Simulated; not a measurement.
Starting geometry of a relaxation: AlBH2, start arrangement: two intended bridges, folded.

```xyz
4

Al    -0.2372    -0.3110    -1.0250
B     -0.2372    -0.3110     1.0250
H      1.0451    -0.3110     0.0000
H     -0.5706     0.9329     0.0000
```
Charge 0, spin multiplicity 1.

Question: Describe the outcome of relaxing it with r2SCAN0/def2-TZVP, restricted.

Answer: After 13 energy evaluations the energy has fallen by 2.08 eV and the atoms rearrange to a network that is planar, 3 bonds (1 Al with 1 neighbour, 1 B with 3 neighbours), SMILES [BH2][Al]. Against the start: No longer counted as bonds: Al1–H3 (1.64 → 3.06 Å), Al1–H4 (1.65 → 3.06 Å). Newly counted as bonds: B2–H3 (1.64 → 1.20 Å), B2–H4 (1.65 → 1.20 Å). The end point (C2v): minimum.

Final geometry:
Bonds (Å): Al1–B2 2.232, B2–H3 1.201, B2–H4 1.201; angles (°): Al1–B2–H3 123.6, Al1–B2–H4 123.6, H3–B2–H4 112.8.

The multiplicity was held at 1; other spin states were not compared, and one may lie lower. Bonds are judged by distance (1.2 times the sum of covalent radii, 1.32 for bridging hydrogen, 1.5 where pieces are held stiffly; atoms across a flat four-ring of two O, N, S or halogen bridges, and doubly bridged s-block atoms, are not joined).
